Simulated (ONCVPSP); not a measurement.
## Dy: ONCV pseudisation with PBE, scalar-relativistic reference atom.

```
Element                 : Dy
Generator               : ONCVPSP 4.0.1
Type                    : optimised norm-conserving Vanderbilt (ONCV)
Functional              : PBE
Relativity              : scalar-relativistic
Frozen core             : [Kr] 4d10
Valence charge          : 20
Reference configuration : 4f10 5s2 5p6 6s1 6p1
Partial waves           : 5s+6s: rc 1.65 bohr, ncon 3, nbas 7, qcut 8.3 1/bohr, 2 projectors; 5p+6p: rc 2.05 bohr, ncon 3, nbas 6, qcut 8.1 1/bohr, 2 projectors; d scattering state at 0.02 Ha: rc 2.20 bohr, ncon 3, nbas 8, qcut 4.6 1/bohr, 1 projector; 4f: rc 0.80 bohr, ncon 3, nbas 7, qcut 22.9 1/bohr, local
Local potential         : the f channel
Core correction         : none
```

Question: Does this generation succeed?

Answer: No. ONCVPSP 4.0.1 stopped with "sratom123: lschfb convergence ERROR n,l,iter= 4 3 4": the all-electron bound-state solver failed for one shell.

The ONCVPSP run behind this lasted 0.06 s of wall time on one thread (processor not recorded).
